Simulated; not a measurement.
Calculated with an electronic-structure code (gas phase, PBE0-D4/def2-TZVP geometries, no zero-point term in ΔE). CCSD(T)/CBS is the MP2 limit (def2-TZVPP, def2-QZVPP) plus CCSD(T) − MP2 in def2-TZVPP, frozen cores. DFT in def2-TZVPP. For Ge outer-core shells are correlated without core-valence functions, which leaves a few kJ/mol of doubt a bond. Scalar relativity is left out up to krypton.

`[GeH3][CH]1C[SiH2]1` → `C1C[SiH2]1` + `[GeH2]`  (germylene formation by 1,1-elimination)

`[GeH3][CH]1C[SiH2]1`:

Z-matrix (Å, degrees):
```
Ge
C 1 1.936
H 1 1.539 2 110.6
H 1 1.542 2 111.2 3 121.3
H 1 1.541 2 108.5 3 -119.8
C 2 1.549 1 118.6 3 164.9
Si 2 1.848 1 121.6 3 88.1
H 2 1.087 1 113.1 3 -56.7
H 6 1.086 2 116.2 1 134.1
H 6 1.086 2 116.7 1 -2.2
H 7 1.478 2 119.1 1 -145.4
H 7 1.478 2 119.2 1 3.9
```

`C1C[SiH2]1`:

Z-matrix (Å, degrees):
```
C
Si 1 1.847
C 1 1.543 2 65.3
H 1 1.085 2 119.2 3 -107.6
H 1 1.085 2 119.2 3 107.6
H 2 1.478 1 119.3 3 105.0
H 2 1.478 1 119.3 3 -104.9
H 3 1.085 1 116.3 2 -111.9
H 3 1.085 1 116.3 2 111.8
```

`[GeH2]`:

Cartesian coordinates in Å:
```
Ge 0.510 -0.204 0.507
H -0.739 -0.921 -0.177
H 0.229 1.124 -0.330
```

```
      level  ΔE (kJ/mol)
LDA (SPW92)        197.6
  revPBE-D4        154.1
    ωB97M-V        156.2
HF/def2-SVP        136.6
```

What does CCSD(T)/CBS give? (An estimate is asked.)

The calculation gave: +170.7 kJ/mol. The listed levels differ from it by 26.9, -16.6, -14.5, -34.1 kJ/mol.

Largest T1 diagnostic among the species: 0.012.

In def2-TZVPP, CCSD(T) changes the Hartree–Fock value by +41.1 kJ/mol (the triples alone add +6.6 kJ/mol) and MP2 changes it by +60.7 kJ/mol. At CCSD(T), def2-SVP lies −10.0 kJ/mol from the extrapolated value and def2-TZVPP +3.2 kJ/mol.

CCSD(T)/CBS has its own doubt, a few kJ/mol and more with outer-core shells, so smaller differences from it don't rank the levels.

Wall-clock times of runs on species here (3 to 12 atoms): revPBE-D4/def2-TZVPP single point (3 runs), 0.45 to 1.9 s each; CCSD(T)/def2-SVP single point (3 runs), 0.55 to 3.5 s each; B97M-V/def2-TZVPP single point (3 runs), 1.7 to 7 s each; wB97M-V/def2-TZVPP single point (3 runs), 2 to 8 s each; MP2/def2-QZVPP single point (2 runs), 16 to 17 s each; PBE0-D4/def2-TZVP vibrational analysis (3 runs), 3 s to 1.8 min each. They ran on 2 to 4 threads of Intel Xeon 6975P-C or Intel Xeon Platinum 8175M (where recorded). Some hosts were shared, and the program was a development build.
